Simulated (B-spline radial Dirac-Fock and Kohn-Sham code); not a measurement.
# Photoemission from Th⁺ at 7540 eV, detector at θ = 30°, φ = 0°

System: the Th⁺ ion in the configuration [Rn] 6d1 7s2. Level of theory: Dirac-Hartree-Slater photoionisation with a Latter tail; cross sections with all multipoles, angular parameters from the dipole term and its interference with E2; a radial B-spline solver. Thresholds are orbital energies of the model. For linearly polarised light dσ/dΩ = σ/(4π) [1 + β P₂(cos θ) + (δ + γ cos²θ) sin θ cos φ], with θ from the polarisation vector and φ the angle between the beam and the projection of the electron momentum on the plane normal to the polarisation. The dipole factor is 1 + βP₂ and the non-dipole term is the rest of the bracket. Open shells are filled statistically over j.

| subshell | threshold (eV) | σ (kb) | β | γ | δ | dipole factor | non-dipole term | dσ/dΩ (kb/sr) |
| --- | --- | --- | --- | --- | --- | --- | --- | --- |
| 3s | 5166.5 | 7.92 | 1.81 | 0.74 | -0.004 | 2.134 | +0.277 | 1.52 |
| 3p1/2 | 4840.6 | 11.9 | 1.52 | 0.10 | 0.005 | 1.947 | +0.038 | 1.88 |
| 3p3/2 | 4044.0 | 24.6 | 1.60 | -0.08 | 0.018 | 1.999 | -0.021 | 3.87 |
| 3d3/2 | 3510.3 | 23.2 | 1.28 | 0.40 | 0.112 | 1.802 | +0.208 | 3.71 |
| 3d5/2 | 3345.9 | 30.2 | 1.24 | 0.54 | 0.107 | 1.777 | +0.256 | 4.89 |
| 4s | 1318.9 | 2.56 | 1.85 | 0.07 | -0.005 | 2.154 | +0.022 | 0.443 |
| 4p1/2 | 1170.7 | 3.31 | 1.68 | 0.04 | -0.009 | 2.050 | +0.010 | 0.543 |
| 4p3/2 | 964.1 | 6.27 | 1.75 | 0.06 | 0.018 | 2.094 | +0.032 | 1.06 |
| 4d3/2 | 722.7 | 4.65 | 1.40 | 0.77 | 0.092 | 1.876 | +0.335 | 0.819 |
| 4d5/2 | 684.2 | 6.05 | 1.28 | 0.84 | 0.097 | 1.799 | +0.365 | 1.04 |
| 4f5/2 | 366.1 | 1.05 | 0.90 | 1.33 | 0.296 | 1.565 | +0.647 | 0.184 |
| 4f7/2 | 356.1 | 1.27 | 0.87 | 1.34 | 0.305 | 1.541 | +0.654 | 0.222 |
| 5s | 302.8 | 0.672 | 1.85 | -0.01 | -0.006 | 2.157 | -0.008 | 0.115 |
| 5p1/2 | 245.4 | 0.792 | 1.70 | 0.08 | -0.010 | 2.061 | +0.024 | 0.131 |
| 5p3/2 | 197.2 | 1.45 | 1.77 | 0.11 | 0.018 | 2.108 | +0.051 | 0.249 |
| 5d3/2 | 112.0 | 0.859 | 1.42 | 0.83 | 0.088 | 1.884 | +0.355 | 0.153 |
| 5d5/2 | 104.8 | 1.11 | 1.28 | 0.89 | 0.095 | 1.799 | +0.382 | 0.192 |
| 6s | 58.23 | 0.144 | 1.85 | -0.03 | -0.006 | 2.158 | -0.014 | 0.0245 |
| 6p1/2 | 41.08 | 0.147 | 1.70 | 0.09 | -0.010 | 2.063 | +0.027 | 0.0244 |
| 6p3/2 | 32.39 | 0.255 | 1.78 | 0.12 | 0.018 | 2.110 | +0.055 | 0.0440 |
| 6d3/2 | 12.34 | 0.00900 | 1.42 | 0.84 | 0.087 | 1.886 | +0.358 | 0.00161 |
| 6d5/2 | 11.59 | 0.0113 | 1.28 | 0.90 | 0.095 | 1.798 | +0.384 | 0.00195 |
| 7s | 11.91 | 0.0215 | 1.85 | -0.03 | -0.006 | 2.158 | -0.015 | 0.00366 |

Values without a named source are computed, but for edge energies of neutral atoms, which are taken from tables.
